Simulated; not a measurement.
`BSB` + `C=CCN[SiH3]` → `BN([SiH3])CC=C` + `BS`  (ligand exchange at a B–S bond)

Gas-phase electronic energies from the program, PBE0-D4/def2-TZVP geometries. CCSD(T)/CBS adds triple-zeta CCSD(T) − MP2 to the extrapolated MP2 energy (def2 sets, frozen cores). This one scheme is used for every species. Functionals use def2-TZVPP. Each species was taken in one conformer, which may not be the lowest.

`BSB`:

Cartesian coordinates in Å:
```
B -1.173 -0.087 -0.778
S 0.074 1.110 -0.289
B 1.177 0.156 0.760
H -1.107 -1.210 -0.390
H -2.045 0.299 -1.492
H 2.114 0.728 1.225
H 0.959 -0.996 0.964
```

`C=CCN[SiH3]`:

```xyz
14

C     0.460   -2.123   -1.414
C     0.506   -0.879   -0.959
C     0.397   -0.506    0.486
N    -0.716    0.384    0.763
Si   -0.572    2.091    0.862
H     0.353   -2.966   -0.736
H     0.531   -2.349   -2.471
H     0.603   -0.049   -1.657
H     1.317   -0.002    0.805
H     0.320   -1.416    1.092
H    -1.606   -0.005    0.491
H     0.488    2.419    1.854
H    -0.192    2.778   -0.411
H    -1.889    2.623    1.296
```

`BN([SiH3])CC=C`:

```xyz
16

B    -0.176    2.309   -0.010
N    -0.218    0.938   -0.272
Si    0.408    0.267   -1.771
C    -0.748   -0.016    0.707
C     0.299   -0.969    1.187
C     0.222   -2.285    1.060
H     0.275    3.049   -0.836
H    -0.592    2.720    1.037
H    -0.508   -0.819   -2.210
H     1.766   -0.309   -1.595
H     0.453    1.349   -2.780
H    -1.146    0.560    1.547
H    -1.578   -0.580    0.268
H     1.171   -0.517    1.655
H     1.005   -2.939    1.427
H    -0.633   -2.757    0.586
```

`BS`:

Cartesian coordinates in Å:
```
B 0.480 -0.309 0.100
S -0.478 0.901 -0.755
H 1.594 -0.462 -0.294
H 0.029 -0.928 1.011
H -1.625 0.798 -0.062
```

CCSD(T)/CBS gives -79.6 kJ/mol.

**Question.** Another level gave -76.3 kJ/mol. Which?
A. RPA@PBE/def2-TZVPP
B. BLYP/def2-TZVPP
C. revPBE/def2-TZVPP
D. PBE-D4/def2-TZVPP

**Answer.** B. BLYP -76.3, PBE-D4 -80.6, revPBE -69.9, RPA@PBE/def2-TZVPP -84.7 kJ/mol.

**Question.** What do rigid-rotor, harmonic-oscillator terms from PBE0-D4/def2-TZVP frequencies (298.15 K, 1 bar) make of the CCSD(T)/CBS value? (Estimate.)

**Answer.** The program gave: ΔZPE = -1.5 kJ/mol, ΔH = -82.2 kJ/mol, ΔS = -12 J/(mol·K), ΔG = -78.5 kJ/mol.

Largest T1 diagnostic among the species: 0.015.

In def2-TZVPP, CCSD(T) changes the Hartree–Fock value by −17.9 kJ/mol (the triples alone add −2.4 kJ/mol) and MP2 changes it by −16.5 kJ/mol. At CCSD(T), def2-SVP lies −16.2 kJ/mol from the extrapolated value and def2-TZVPP −3.3 kJ/mol. The D4 term adds −6.8 kJ/mol with B3LYP and −4.0 kJ/mol with PBE0; it sums over pairs of atoms, weighted by their polarisabilities, and B3LYP, whose exchange is more repulsive, gets the larger term.

B3LYP here is the variant with VWN-RPA as its local correlation; programs differ in this.

CCSD(T)/CBS has its own doubt, a few kJ/mol and more with outer-core shells, so smaller differences from it don't rank the levels.

Wall times of runs on species here (5 to 16 atoms): PBE-D4/def2-TZVPP single point (4 runs), 0.66 to 3.4 s each; PBE0-D4/def2-TZVPP single point (4 runs), 0.55 to 4.2 s each; CCSD(T)/def2-SVP single point (4 runs), 0.3 to 9.5 s each; PBE0-D4/def2-TZVP relaxation (4 runs), 4.1 to 67 s each; PBE0-D4/def2-TZVP vibrational analysis (4 runs), 8 s to 4.2 min each; CCSD(T)/def2-TZVPP single point (4 runs), 1.5 s to 6.2 min each. They ran on 2 to 4 threads of various AMD EPYC and Arm Neoverse processors (where recorded). Some hosts were shared with other jobs. The program was a development build.
